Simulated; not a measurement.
One elementary step

Start structure (CH₄FInS, singlet), relaxed at PBE0-D4/def2-TZVP:

```
8
angstrom
In 0.2087 -0.4784 0.1583
F 1.8706 -0.6381 1.1910
S -0.6090 -2.6719 -0.1947
H 0.4295 -3.1953 0.4807
C -0.4039 1.4916 -0.3505
H -0.6790 2.0178 0.5637
H -1.2527 1.4679 -1.0314
H 0.4356 2.0065 -0.8171
```

The step: CH₄FInS ([CH3][In]([F])[SH]) → CH₃InS ([CH3][In][S]) + HF; bonds formed: F2–H4; bonds broken: In1–F2, S3–H4. Basis: def2-TZVPP and def2-QZVPP; cores frozen in the correlated methods. Filled d shells of the heavier atoms are correlated. Core potentials replace the inner electrons of the atoms past krypton. The def2 sets are not built for correlating such inner shells, so the correlated values are less sure here. Extrapolation: Hartree–Fock as exp(−7.88 √X), correlation as X^−2.97. Energies below are by CCSD(T) at an estimated basis limit (MP2 extrapolated from triple and quadruple zeta, plus CCSD(T) − MP2 in triple zeta).

(1) What are the electronic barrier and the energy of the step, from the start structure to the end structure? (To be estimated.)

No T1 diagnostic of these runs exceeds 0.016.

## Answers

(1) By the calculation: Barrier 23.45 kcal/mol; step energy 18.72 kcal/mol (uphill); reverse barrier, their difference, 4.72 kcal/mol. Barrier and step energy count from the start structure, the reverse barrier from the end structure.

The saddle point: One imaginary mode of 882i cm⁻¹.
```
  pair  start (Å)  saddle (Å)  end (Å)
 F2–H4       3.02        1.19     0.97
In1–F2       1.96        2.22     2.62
 S3–H4       1.34        1.66     2.13
```

Zero-point energy (harmonic, PBE0-D4): ZPE is 29.20 kcal/mol at the start and 27.87 kcal/mol at the saddle, so the barrier goes from 23.45 to 22.12 kcal/mol.

Labels in which every atom is bracketed show which atoms are joined, not bond orders.

For scale, one of the runs: CCSD(T)/def2-TZVPP, 210 basis functions, launched by `dft run in.yaml --threads 4 --pin off --events-out ev --progress --plain --max-ram 9574MiB`. The run took 86 s on 4 CPU threads of an Arm Neoverse V2 (shared host), with 3.2 GiB of host memory at its peak.
